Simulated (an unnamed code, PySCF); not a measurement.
Gas-phase reaction R1 → P1, each structure at its B3LYP-D3(BJ)/def2-TZVP stationary point, reached from a drawn start; harmonic modes at that level show minima.
P1, C3H8Cl (SMILES CCC.[Cl]) (charge 0, multiplicity 2):
```csv
atom,x (Å),y (Å),z (Å)
C,1.0573,0.7087,-0.4851
C,0.0018,-0.3508,-0.2922
C,-1.3408,0.1182,0.2090
H,2.0180,0.2747,-0.7615
H,0.7526,1.3903,-1.2872
H,1.1922,1.3013,0.4210
H,0.4297,-1.0891,0.5580
H,-0.0742,-1.0368,-1.1384
H,-2.0121,-0.7176,0.4049
H,-1.2384,0.7028,1.1245
H,-1.8121,0.7588,-0.5449
Cl,1.0260,-2.0603,1.7918
```
R1, C3H8Cl (SMILES CCC.[Cl]) (charge 0, multiplicity 2):
```xyz
12

C      0.78864     0.59303    -0.21485
C     -0.17579    -0.54445     0.03404
C     -1.55376    -0.02619     0.46167
H      1.80765     0.15849    -0.53280
H      0.50021     1.24278    -1.04204
H      1.01099     1.18514     0.67373
H      0.22461    -1.20317     0.80786
H     -0.27539    -1.14675    -0.87168
H     -2.23808    -0.85805     0.63744
H     -1.48755     0.55615     1.38293
H     -1.99097     0.61296    -0.30811
Cl     3.38955    -0.56985    -1.02820
```

P less R. No zero-point or thermal terms; open shells are unrestricted. One arrangement of each flexible species, with no search for the lowest. No counterpoise correction.

Correlated levels freeze the cores.

Programs: unnamed code (Gaussian basis) for Hartree–Fock, density functionals and correlated methods; PySCF for the D3/D4 terms. All values are computed, each at the level named.

**Question.** Estimate the reaction energy that r2SCAN-D4/def2-TZVPPD returns for this input.

**Answer.** -19 kJ/mol

**Question.** Give the reaction energy at the level CCSD(T)/aug-cc-pV(D+d)Z.

**Answer.** -9 kJ/mol

**Question.** What reaction energy does CAM-B3LYP-D3(BJ)/def2-TZVPPD give?

**Answer.** -12 kJ/mol

The unnamed code is an electronic-structure program.
